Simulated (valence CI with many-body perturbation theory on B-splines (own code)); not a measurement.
Values are calculated unless marked as measured or tabulated.
**Basis-set convergence for Fl¹⁰⁰⁺**

Level of theory: configuration interaction combined with many-body perturbation theory (CI+MBPT): four valence electrons over a frozen Dirac-Fock core [Ne], radial functions for each j: 9 s, 9 p, 8 d, 6 f, 3 g, 1 h, with the one-electron correlation potential Σ1, the two-electron term Σ2, the three-electron term Σ3, Breit, model QED; selected CI, second order for the rest, scaled by the run's own slope (own B-spline code, finite nucleus).

The last digits are not significant, and no measured levels were compared; by estimate large intervals hold to a few tenths of a per cent, small ones and those within an open d or f shell to about a per cent. The start configuration was taken from a lighter ion of the sequence.

The reference run has the lowest level (3s^2 3p1/2^2) J=0 and an ionisation energy of 20343.8 eV. Its largest variational space holds 20000 state functions.

Levels are named by their leading jj configuration (3d3/2^4 stands for four electrons in 3d with j = 3/2), which in mixed levels can hold well under half, so a name can repeat and another be missing.

Changed runs:
A. basis 6 s, 6 p, 5 d, 3 f, 1 g
B. basis 5 s, 5 p, 4 d, 2 f

Excitation energies of the reference run in eV, and shifts in cm⁻¹:

```
                 Level  Reference        A      B
(3s^2 3p1/2 3p3/2) J=1     3308.5     +101   -228
(3s^2 3p1/2 3p3/2) J=2     3321.2     +253   +232
(3s 3p1/2^2 3p3/2) J=2     3641.7     +108   -257
(3s 3p1/2^2 3p3/2) J=1     3679.1     +161   +4.7
(3s^2 3p1/2 3d3/2) J=2     3689.5     +343   +373
(3s^2 3p1/2 3d3/2) J=1     3785.9     +563  +1419
(3s 3p1/2^2 3d3/2) J=1     4032.8     +220    +28
(3s 3p1/2^2 3d3/2) J=2     4047.2     +356   +524
(3s^2 3p1/2 3d5/2) J=2     4316.5     +388   +599
(3s^2 3p1/2 3d5/2) J=3     4321.8     +558  +1112
(3s 3p1/2^2 3d5/2) J=3     4651.0     +376   +397
(3s 3p1/2^2 3d5/2) J=2     4678.8     +547  +1133
Ionisation energy (eV)    20343.8  -0.0069  -0.12
```

Timing: 3 timed runs behind this took 8.3 to 24 s of wall time each, on one thread of Arm Neoverse V2. The hosts were shared with other jobs, which can slow a run.
